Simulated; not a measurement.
Reaction (ligand exchange at a Ge–C bond): `[CH3][GeH2][C]#N` + `O=CO` → `[CH3][GeH2][O]C=O` + `C#N`

Gas-phase electronic energies from the program, PBE0-D4/def2-TZVP geometries. CCSD(T)/CBS adds triple-zeta CCSD(T) − MP2 to the extrapolated MP2 energy (def2 sets, frozen cores). This one scheme is used for every species. Functionals use def2-TZVPP. For Ge outer-core shells are correlated without core-valence functions, which leaves a few kJ/mol of doubt a bond. Scalar relativity is left out up to krypton. One conformer a species, not always the lowest.

```tsv
level	ΔE (eV)
BHLYP-D4	-0.15
ωB97X-V	-0.13
CCSD(T)/def2-SVP	-0.16
CCSD(T)/def2-TZVPP	-0.12
```

Problem. What does CCSD(T)/CBS give? (Best estimate.)

Solution. Computed: -0.14 eV. The listed levels differ from it by -0.01, 0.01, -0.02, 0.02 eV.

Largest T1 diagnostic among the species: 0.016.

The D4 term adds −0.06 eV with B3LYP and −0.03 eV with PBE0; it sums over pairs of atoms, weighted by their polarisabilities, and B3LYP, whose exchange is more repulsive, gets the larger term. Leaving LDA and LC-ωPBE aside and taking each functional with its dispersion term where it has one, the values, not all of them listed here, spread over 0.10 eV, from B97M-V to HSE06-D4. LDA lies −0.04 eV from PBE without D4.

B3LYP here is the variant with VWN-RPA as its local correlation; programs differ in this.

CCSD(T)/CBS has its own doubt, a few kJ/mol and more with outer-core shells, so smaller differences from it don't rank the levels.

Wall times of runs on species here (3 to 11 atoms): LC-wPBE/def2-TZVPP single point (2 runs), 1.6 to 3.2 s each on 2 to 4 threads; HSE06-D4/def2-TZVPP single point, 5.5 s on 2 threads; CCSD(T)/def2-SVP single point (4 runs), 0.25 to 13 s each on 2 to 4 threads; PBE0-D4/def2-TZVP vibrational analysis (4 runs), 3.6 s to 4.5 min each on 2 to 4 threads. They ran on AMD EPYC or Arm Neoverse V1 (where recorded). Some hosts were shared with other jobs. The program was a development build.
